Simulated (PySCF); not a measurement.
These are M06-2X/def2-TZVP // B3LYP-D3(BJ)/def2-SVP (PySCF) values and carry that method's errors. All species are isolated molecules in the gas phase. One relaxed conformer stands for a flexible species; it need not be the lowest. Delta-SCF ions had no search for a lower state. 

Reference species (SMILES): `[SiH3][In]([SiH3])[SiH3]` (neutral, multiplicity 1).

- vertical ionisation energy (Delta-SCF) = 8.65 eV
- LUMO = -1.95 eV

Changed species: `[In]([N](C)C)([N](C)C)[SiH3]` (C–N–In–Si torsion 13°, Si–In–N–C torsion -166°) (2 of 3 SiH3 replaced by N(CH3)2; the reference has 0 of 3 SiH3 replaced by N(CH3)2).

Problem. Predict the effect on the vertical ionisation energy (Delta-SCF) and LUMO.

Solution. the vertical ionisation energy (Delta-SCF) falls by 1.26 eV, to 7.39 eV; the LUMO rises by 1.34 eV, to -0.61 eV.
